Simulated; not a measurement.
Input:

Input:
```yaml
crystal:
  periodic: [false, false, false]
  atoms:
    - {symbol: C, position_ang: [-1.07726718, 0.31070560, -0.28901821]}
    - {symbol: S, position_ang: [0.51175678, -0.09098563, 0.09072573]}
    - {symbol: H, position_ang: [-1.72450539, -0.40846356, 0.28249763]}
basis:
  gaussian:
    orbitals: def2-TZVPD
hamiltonian:
  xc: {name: SVWN5}
total_charge: -1
output: {forces: true}
```

Question: What final total energy does it print?

Answer: -435.13365 Eh (SVWN5/def2-TZVPD). The basis has 92 functions.
